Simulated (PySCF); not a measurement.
How do the members of this family differ from one of them?

PySCF, wB97X-D/def2-SVPD, density fitting, gas phase; each molecule at its own PBE0-D3(BJ)/def2-SVP geometry, one conformer. Singlet excitations by full TDDFT with frozen cores and triplets by Tamm–Dancoff TDDFT. 

Reference: `[H]B(Cl)Cl`, with HOMO energy -11.26 eV, LUMO energy 0.03 eV, lowest singlet excitation 5.91 eV, lowest triplet excitation 5.54 eV, mean polarisability 41.9 au and dipole moment 0.58 D.

Changes against it:

| molecule | Δ HOMO energy (eV) | Δ LUMO energy (eV) | Δ lowest singlet excitation (eV) | Δ lowest triplet excitation (eV) | Δ mean polarisability (au) | Δ dipole moment (D) |
| --- | --- | --- | --- | --- | --- | --- |
| ClB(Cl)c1ccccc1 | +1.74 | -0.52 | -1.08 | -1.80 | +68.2 | +1.98 |
| N#CB(Cl)Cl | -0.50 | -1.45 | -0.66 | -0.55 | +14.0 | +1.84 |
| FC(F)(F)B(Cl)Cl | -0.51 | -0.72 | -0.08 | -0.08 | +12.7 | +0.86 |
| ClB(Cl)Br | +0.65 | -0.22 | -0.49 | -0.26 | +20.0 | -0.51 |
| CCB(Cl)Cl | +0.47 | +0.45 | +0.15 | +0.14 | +23.4 | +1.05 |
| COB(Cl)Cl | +0.37 | +1.46 | +1.27 | +1.47 | +15.4 | +1.95 |
| CN(C)B(Cl)Cl | +1.79 | +1.63 | +1.15 | 0.00 | +32.6 | +2.62 |
| OB(Cl)Cl | +0.19 | +1.18 | +1.25 | +1.48 | +3.1 | +1.28 |
| [SiH3]CB(Cl)Cl | +0.34 | +0.36 | +0.35 | +0.40 | +38.4 | +1.13 |
| CB(Cl)Cl | +0.35 | +0.48 | +0.33 | +0.46 | +11.8 | +0.98 |
| O=C=NB(Cl)Cl | +0.30 | -0.33 | -0.35 | -0.10 | +21.9 | -0.38 |

Rows whose labels were lost:

```json
{"row": "P", "Δ HOMO energy (eV)": "+0.48", "Δ LUMO energy (eV)": "+1.53", "Δ lowest singlet excitation (eV)": "+1.27", "Δ lowest triplet excitation (eV)": "+1.43", "Δ mean polarisability (au)": "+39.3", "Δ dipole moment (D)": "+2.29"}
{"row": "Q", "Δ HOMO energy (eV)": "+1.53", "Δ LUMO energy (eV)": "-0.38", "Δ lowest singlet excitation (eV)": "-1.26", "Δ lowest triplet excitation (eV)": "-1.00", "Δ mean polarisability (au)": "+34.1", "Δ dipole moment (D)": "-0.34"}
{"row": "R", "Δ HOMO energy (eV)": "+0.73", "Δ LUMO energy (eV)": "-0.70", "Δ lowest singlet excitation (eV)": "-1.33", "Δ lowest triplet excitation (eV)": "-1.32", "Δ mean polarisability (au)": "+22.1", "Δ dipole moment (D)": "+1.23"}
```

Question: Which row belongs to which of `ClB(Cl)I`, `C#CB(Cl)Cl` and `CC(C)OB(Cl)Cl`?

Answer: P = `CC(C)OB(Cl)Cl`, Q = `ClB(Cl)I` and R = `C#CB(Cl)Cl`. P and Q are told apart most clearly by the lowest singlet excitation (+1.27 against -1.26 eV); P and R are told apart most clearly by the lowest triplet excitation (+1.43 against -1.32 eV); Q and R are told apart most clearly by the mean polarisability (+34.1 against +22.1 au).

Question: Fit a straight line for the change of the LUMO energy against that of the lowest singlet excitation over the labelled rows, and test it on P, Q and R.

Answer: Over the 11 labelled rows the slope is 1.09 eV/eV, the intercept +0.03 eV, r = 0.90 and the standard error 0.44 eV. P: predicted +1.41, computed +1.53 eV; Q: predicted -1.34, computed -0.38 eV; R: predicted -1.42, computed -0.70 eV. The mean miss is 0.6 eV, against 0.94 eV for guessing the labelled rows' mean: the line helps only a little.

Time and hardware: 15 timed runs behind this (TDDFT wB97X-D/def2-SVPD; inputs of 4 to 14 atoms) took 3.1 s to 6.6 min of wall time each (median 14 s), on one thread of various Intel Xeon processors (where recorded). Some hosts were shared with other jobs.
